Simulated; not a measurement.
Values are calculated unless marked as measured or tabulated.
Species: B IV. Configuration: 1s1 2p1 (not the ground configuration).

Level of theory: non-relativistic Kohn-Sham, LDA (Slater exchange, Perdew-Wang correlation), spin-polarised, spherical densities, point nucleus; open shells are filled with parallel spins first (a radial shooting solver on a logarithmic mesh with Libxc functionals).

Energy parts (hartree):
| part | energy |
|---|---|
| total | -14.39238 |
| kinetic | 14.34936 |
| electron-nucleus | -29.89096 |
| Hartree | 2.94265 |
| exchange-correlation | -1.79343 |

Orbitals (lengths in bohr, moments of r in powers of bohr; r(max) is where P^2 peaks):
[
 {"orbital": "1s up", "occ.": "1", "eigenvalue (hartree)": "-10.25020", "r(max)": "0.2016", "<r^2>": "0.1264", "<r>": "0.3068"},
 {"orbital": "2s up", "occ.": "0", "eigenvalue (hartree)": "-1.93913", "r(max)": "1.161", "<r^2>": "2.165", "<r>": "1.361"},
 {"orbital": "2p up", "occ.": "1", "eigenvalue (hartree)": "-1.78300", "r(max)": "0.9482", "<r^2>": "1.744", "<r>": "1.200"},
 {"orbital": "3p up", "occ.": "0", "eigenvalue (hartree)": "-0.66432", "r(max)": "3.002", "<r^2>": "11.84", "<r>": "3.200"},
 {"orbital": "3d up", "occ.": "0", "eigenvalue (hartree)": "-0.63161", "r(max)": "2.318", "<r^2>": "8.764", "<r>": "2.757"}
]

The highest occupied level is 2p up at -48.518 eV. The configuration is held as typed, so some empty levels lie below it. Spin moment in Bohr magnetons: 2. The electron density at the nucleus is 38.75 e/bohr^3. The density falls to 0.001 e/bohr^3 at r = 2.44 bohr.

Timing: the calculation behind this took 0.06 s of wall time on one thread (processor not recorded).
